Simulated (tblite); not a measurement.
Species: C7H13P.
Cartesian coordinates in Å at the GFN2-xTB level; atoms count from 1:
```
atom  x, y, z in Å
C1     3.6898   -0.6799    1.4144
C2     2.7179   -0.7694    0.7205
C3     1.5347   -0.8491   -0.0993
P4     0.0578   -0.1652    0.8374
C5     0.6557    1.5855    0.9208
C6    -1.1169   -0.0009   -0.6245
C7    -1.5735   -1.3814   -1.0862
C8    -2.3237    0.8357   -0.2110
H9     4.5497   -0.6160    2.0114
H10    1.3364   -1.8968   -0.3422
H11    1.6814   -0.2829   -1.0258
H12    1.5960    1.5905    1.4701
H13    0.8138    2.0039   -0.0733
H14   -0.0634    2.1945    1.4644
H15   -0.5916    0.5041   -1.4466
H16   -2.3038   -1.2882   -1.8893
H17   -2.0393   -1.9168   -0.2607
H18   -0.7406   -1.9760   -1.4554
H19   -2.0265    1.8408    0.0796
H20   -3.0306    0.9143   -1.0363
H21   -2.8322    0.3702    0.6316
```

Computed with GFN2-xTB (tblite): harmonic, unscaled wavenumbers at the GFN2-xTB geometry, gas phase. This tight-binding method is rough: wavenumbers can miss measured ones by several per cent, in bad cases by 10 to 20. One conformer, not necessarily the lowest.

Harmonic wavenumbers (cm⁻¹): 52.2, 55.6, 99.4, 168.4, 174.3, 199.0, 209.6, 239.1, 270.8, 296.3, 300.1, 315.3, 392.3, 423.8, 622.3, 636.6, 653.2, 707.2, 744.8, 785.0, 871.4, 901.0, 932.7, 937.9, 982.5, 1006.8, 1046.0, 1105.9, 1129.7, 1168.8, 1178.2, 1243.7, 1290.8, 1317.7, 1397.6, 1408.8, 1419.9, 1442.6, 1460.1, 1491.9, 1497.2, 1501.7, 1507.7, 2285.2, 2869.5, 2903.4, 2941.3, 2977.4, 3004.2, 3008.7, 3010.3, 3018.6, 3019.9, 3024.5, 3029.9, 3034.4, 3398.2.

A = 3335, B = 979.9, C = 816.6 MHz; mass 128.075 u (most abundant isotopes); point group C1, symmetry number 1.

Problem. Zero-point energy?

Solution. ½Σν̃ = 38556 cm⁻¹ = 110.24 kcal/mol.

Problem. Entropy at 350 K, 1 bar (ideal gas, RRHO, classical rotation)?

Solution. Translation 41.28, rotation 29.66, vibration 40.52: S = 111.5 cal/(mol K).

Problem. And Cp and H(350 K) − H(0)?

Solution. Cp = 48.36 cal/(mol K), of which vibrations give 40.42 (their classical limit is 57 R = 113.3); H(350 K) − H(0) = 10.21 kcal/mol without the zero-point energy, 7.43 from vibrations.

Problem. Blend soft modes into free rotors: weight 1/[1 + (100 cm⁻¹/ν̃)⁴] for the oscillator and the rest for a rotor with moment μB/(μ + B), μ = h/(8π²ν), B = 10⁻⁴⁴ kg m². What vibrational entropy results?

Solution. 37.59 cal/(mol K) in place of 40.52, which changes −T·S at 350 K by +1.03 kcal/mol.

Problem. How do the functions run with temperature in this model?

Solution. 
| T (K) | S (cal/(mol K)) | Cp (cal/(mol K)) | H − H(0) (kcal/mol) | G − H(0) (kcal/mol) | ln q(vib) |
| --- | --- | --- | --- | --- | --- |
| 100 | 70.6 | 21.3 | 1.38 | -5.68 | 1.89 |
| 200 | 89.1 | 32.8 | 4.12 | -13.71 | 5.03 |
| 300 | 104.4 | 43.3 | 7.92 | -23.40 | 8.17 |
| 500 | 131.1 | 61.9 | 18.52 | -47.01 | 14.19 |
| 800 | 164.6 | 80.6 | 40.12 | -91.53 | 22.57 |
| 1000 | 183.5 | 89.2 | 57.14 | -126.37 | 27.70 |

q(vib) and H(0) count from the zero-point level.

Problem. Which modes carry the vibrational entropy at 350 K?

Solution. 52.2 cm⁻¹: 5.05; 55.6 cm⁻¹: 4.92; 99.4 cm⁻¹: 3.78; 168.4 cm⁻¹: 2.76; 174.3 cm⁻¹: 2.69; 199.0 cm⁻¹: 2.44 cal/(mol K); the other 51 give 18.88 together.

Hindered rotation and anharmonicity are outside this model. Other conformers, if any are populated, would add a mixing term that is left out. The structure is chiral; the term R ln 2 for an equal mix with its mirror image is left out.

Cost: the GFN2-xTB harmonic vibrations run behind this (21 atoms in its input) took 0.98 s of wall time on one thread of Intel Xeon Platinum 8375C, with a peak memory of 0.18 GiB. The host was shared with other jobs, which can slow a run.
